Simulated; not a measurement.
Reactions of C₄H₅ClO (`C=C(C)C(=O)Cl`).

Calculated with an electronic-structure code (gas phase, PBE0-D4/def2-TZVP geometries, no zero-point term in ΔE). CCSD(T)/CBS is the MP2 limit (def2-TZVPP, def2-QZVPP) plus CCSD(T) − MP2 in def2-TZVPP, frozen cores. This one scheme is used for every species. Elements past krypton have def2 core potentials. For In outer-core shells are correlated without core-valence functions, which leaves a few kJ/mol of doubt a bond. One conformer a species, not always the lowest.

Order these by ΔE at CCSD(T)/CBS, lowest first. (Best estimate.)
A. `C=C(C)C(=O)Cl` + `C[N](C)[In]([OH])[O][SiH3]` → `C[O][In]([O][SiH3])[N](C)C` + `C=CC(=O)Cl`
B. `C=C(C)C(=O)Cl` + `CC(O)S` → `COC(C)S` + `C=CC(=O)Cl`
C. `C=C(C)C(=O)Cl` + CH₄ → `C=C(C)C(C)=O` + HCl
D. `C=C(C)C(=O)Cl` + `COc1ccccc1` → `COc1ccc(C(=O)Cl)cc1` + `C=CC`

D (-0.09 eV), C (-0.01 eV), B (+0.41 eV), A (+0.77 eV).

Largest T1 diagnostic: 0.015, for `C=CC(=O)Cl`.

Wall times of runs on species here: PBE0-D4/def2-TZVP vibrational analysis (8 runs), 1.5 s to 4.5 min each. They ran on 2 to 4 threads of various AMD EPYC, Arm Neoverse and Intel Xeon processors (where recorded), plus one NVIDIA H100 GPU for one of the runs. Some shared hosts and GPUs; development build.
